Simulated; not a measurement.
Reactions of `CB([SiH3])CCl`.

Program: an electronic-structure code. Geometries: PBE0-D4/def2-TZVP. ΔE: electronic, gas phase. CBS: MP2 limit from def2 TZ/QZ plus the TZ coupled-cluster correction, frozen cores. This one scheme is used for every species, atoms too. Open shells (•) are unrestricted, without spin–orbit coupling. Spin–orbit coupling would lower the free atoms: a little for B, C, Cl, Si. Each species was taken in one conformer, which may not be the lowest. Close contacts that the SMILES don't draw, and that count in the energies: Cl···B 2.32 Å in `CB([SiH3])CCl`.

Task: Order these by ΔE at CCSD(T)/CBS, lowest first. (Best estimate.)
A. `CB([SiH3])CCl` + H–F → `FCCl` + `CB[SiH3]`
B. `CB([SiH3])CCl` → B• + 2 C• + Cl• + 8 H• + Si•
C. `CB([SiH3])CCl` + H₂ → `CB[SiH3]` + `CCl`
D. `CB([SiH3])CCl` + H–F → `CB([SiH3])CF` + HCl
E. `CB([SiH3])CCl` + H₂ → `CB(C)[SiH3]` + HCl
F. `CB([SiH3])CCl` → `BCC[SiH2]Cl`
G. `CB([SiH3])CCl` + CH₃NH₂ → `CNB(C)[SiH3]` + `CCl`
H. `CB([SiH3])CCl` → `CB([SiH3])Cl` + `[CH2]` (triplet)

Result: G (-1.44 eV), F (-1.19 eV), E (-0.84 eV), C (-0.05 eV), D (+0.39 eV), A (+1.07 eV), H (+3.32 eV), B (+46.77 eV).

Largest T1 diagnostic: 0.014, for B•.

Wall-clock times of runs on species here (2 to 15 atoms): PBE0-D4/def2-TZVP relaxation (13 runs), 0.15 s to 4.2 min each; PBE0-D4/def2-TZVP vibrational analysis (12 runs), 0.15 s to 8.7 min each. They ran on 2 to 4 threads of various AMD EPYC and Arm Neoverse processors (where recorded). Some hosts were shared with other jobs. The program was a development build.
